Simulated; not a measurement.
Basis-set series for C4H10BF, SMILES `CCB(F)CC`. The species carries charge 0 and has multiplicity 1. Geometry: relaxed with PBE0-D4/def2-TZVP. It is one conformer, not always the lowest.

```json
{"functional": "PBE0-D4", "basis": "def2-SVP", "functions": "134", "energy (Eh)": "-282.68601", "HOMO (eV)": "-8.10", "LUMO (eV)": "0.26"}
{"functional": "PBE0-D4", "basis": "def2-QZVPP", "functions": "642", "energy (Eh)": "-283.01942", "HOMO (eV)": "-8.14", "LUMO (eV)": "0.08"}
{"functional": "ωB97M-V", "basis": "def2-SVP", "functions": "134", "energy (Eh)": "-282.85887", "HOMO (eV)": "-10.41", "LUMO (eV)": "2.35"}
{"functional": "ωB97M-V", "basis": "def2-QZVPP", "functions": "642", "energy (Eh)": "-283.20643", "HOMO (eV)": "-10.45", "LUMO (eV)": "1.58"}
```

Task: Give the rows for def2-TZVPP. (An estimate is asked.)

Result: the program gave:
```csv
functional,basis,functions,energy (Eh),HOMO (eV),LUMO (eV)
PBE0-D4,def2-TZVPP,326,-283.00371,-8.14,0.12
ωB97M-V,def2-TZVPP,326,-283.19134,-10.44,1.97
```

Positive LUMOs are unbound and depend on the basis.

Wall-clock times of runs on this molecule (16 atoms): PBE0-D4/def2-SVP single point, 0.95 s; B97M-V/def2-TZVPP single point, 7 s; wB97M-V/def2-TZVPP single point, 11 s; PBE0-D4/def2-TZVP vibrational analysis, 3.4 min. They ran on 4 threads of Intel Xeon 6975P-C. The hosts were shared, and the program was a development build.
